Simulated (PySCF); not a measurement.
Cost against size for one kind of job: GIAO PBE0/pcSseg-1 NMR shielding, non-relativistic, gas phase in PySCF 2.14.0, density-fitted response routines; work: shieldings, ring-centre shieldings, charges and field gradients. Hardware: one thread, Arm Neoverse N1 (aarch64), no GPU, shared host. The host was shared with other jobs, so the times are rough. Peak memory is the resident size of the whole Python process, interpreter and libraries included.

```csv
species (SMILES),atoms,electrons,basis functions,SCF cycles,wall time,peak memory
CB1SCC(C#N)CS1,17,82,207,14,70 s,0.93 GiB
C#CC[C@@H](C)[Si@H]1C[C@@H]1F,20,76,215,14,76 s,0.99 GiB
CC[Si@H]1C=CC=C1CF,20,76,215,14,75 s,1.0 GiB
CC(C)C1=C[SiH2]C(F)=C1,20,76,215,14,75 s,1.0 GiB
C=C[Si@@H]1CC=C(CF)C1,20,76,215,14,?,?
```

**Question.** Estimate the withheld figures.

**Answer.** `C=C[Si@@H]1CC=C(CF)C1`: 78 s, 0.98 GiB.
